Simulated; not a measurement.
Ideal-gas functions of CH$_{5}$ISi$_{2}$ (`I[SiH]1C[SiH2]1`) at 800 K and 1 bar, from a frequency run at PBE0-D4/def2-TZVP.

Molar mass 200.13 g/mol, point group C1 (symmetry number 1), electronic degeneracy 1, moments of inertia 69.203, 566.914, 583.707 u Å². Harmonic wavenumbers (cm⁻¹, unscaled): 82, 149, 309, 372, 422, 488, 521, 594, 634, 696, 742, 793, 880, 894, 915, 1354, 2235, 2241, 2262, 3111, 3189.

Use S(trans) = R[1.5 ln M + 2.5 ln T − 1.1517]; rotational temperatures θ = 24.2544 K / I; S(rot) = R[ln(√π/σ · √(T³/θAθBθC)) + 1.5]; for each mode x = 1.438777 ν̃/T, S = R[x/(eˣ − 1) − ln(1 − e⁻ˣ)] and H = RT x/(eˣ − 1); 1 cm⁻¹ = 0.0119627 kJ/mol; R = 8.31446 J/(mol·K).

Q: By hand: the entropy, in J/(mol·K).

A: Translation 195.5. Rotation: θ = 0.3505, 0.0428, 0.0416 K, giving 131.3. Vibration, mode by mode: 24.24, 19.29, 13.31, 11.81, 10.80, 9.66, 9.15, 8.15, 7.66, 6.97, 6.51, 6.03, 5.31, 5.21, 5.05, 2.71, 0.76, 0.76, 0.73, 0.20, 0.18, in all 154.5. Electronic 0.0. Sum 481.3 J/(mol·K).

Q: By hand: H − E and G − E in kJ/mol, counted from the electronic energy.

A: Zero-point energy ½ × 22883 × 0.0119627 = 136.9; thermal vibration 62.3; translation, rotation and pV give 4 RT = 26.6. H − E = 225.8 kJ/mol, and G − E = 225.8 − 800 × 481.3/1000 = -159.2 kJ/mol.

Vibration gives 32 % of the entropy, 43.5 J/(mol·K) of it from the modes under 150 cm⁻¹: soft modes count most, and the harmonic formula is weakest for them. The sum counts one conformer and one mirror image; others add a mixing term.

Wall-clock times of runs on this molecule (9 atoms): PBE0-D4/def2-TZVP relaxation, 31 s; PBE0-D4/def2-TZVP vibrational analysis, 1.9 min. They ran on 4 threads of Arm Neoverse V2. The hosts were shared with other jobs. The program was a development build.
